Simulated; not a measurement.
The numbers below are computed, except where a source is named.
Species: Cf17+. Configuration: [Hg] 5f1 (the NIST ground configuration).

Level of theory: Dirac Kohn-Sham, PBE, spin-unpolarised, spherical densities, point nucleus; open shells are shared between the two j in proportion to 2j + 1 (a radial shooting solver on a logarithmic mesh with Libxc functionals).

Energy parts (hartree):
| part | energy |
|---|---|
| total | -33023.7795 |
| kinetic | 42213.3515 |
| electron-nucleus | -85844.9333 |
| Hartree | 11133.8106 |
| exchange-correlation | -526.0083 |

Orbitals (lengths in bohr, moments of r in powers of bohr; r(90%) holds 90 % of the orbital's charge):
orbital      occ.  eigenvalue (hartree)  <1/r>  r(90%)
1s1/2           2             -4990.646  139.0  0.0231
2s1/2           2             -965.4252  35.63  0.0813
2p1/2           2             -932.6926  35.45  0.0700
2p3/2           4             -738.9120  24.53  0.0848
3s1/2           2             -258.0722  12.84   0.197
3p1/2           2             -243.2941  12.71   0.190
3p3/2           4             -197.8851  9.810   0.217
3d3/2           4             -175.2846  9.713   0.193
3d5/2           6             -166.4436  9.171   0.201
4s1/2           2             -77.40254  5.510   0.413
4p1/2           2             -70.64202  5.389   0.414
4p3/2           4             -58.38717  4.396   0.467
4d3/2           4             -47.88237  4.223   0.469
4d5/2           6             -45.68248  4.033   0.485
4f5/2           6             -31.86791  3.793   0.479
4f7/2           8             -31.26190  3.722   0.486
5s1/2           2             -27.03690  2.523   0.818
5p1/2           2             -24.25596  2.415   0.847
5p3/2           4             -20.98899  2.054   0.945
5d3/2           4             -16.86319  1.873    1.03
5d5/2           6             -16.33784  1.806    1.05
6s1/2           2             -12.53501  1.279    1.51
5f5/2    0.428571             -11.49955  1.516    1.24
5f7/2    0.571429             -11.38803  1.495    1.25

The highest occupied level is 5f7/2 at -309.88 eV. The density falls to 0.001 e/bohr^3 at r = 2.09 bohr. For comparison, the ionisation energy in NIST's Atomic Spectra Database is 334 eV (theoretical). In exact Kohn-Sham theory the highest level is minus the ionisation energy, but local and semilocal functionals leave it too shallow, through self-interaction and a potential that decays too fast; potentials with the right tail come closer.

Beside tabulated values, note that spin-unpolarised runs miss the spin-polarisation part of the exchange energy of open shells.

Run time: the run behind this took 0.19 s of wall time on one thread (processor not recorded).
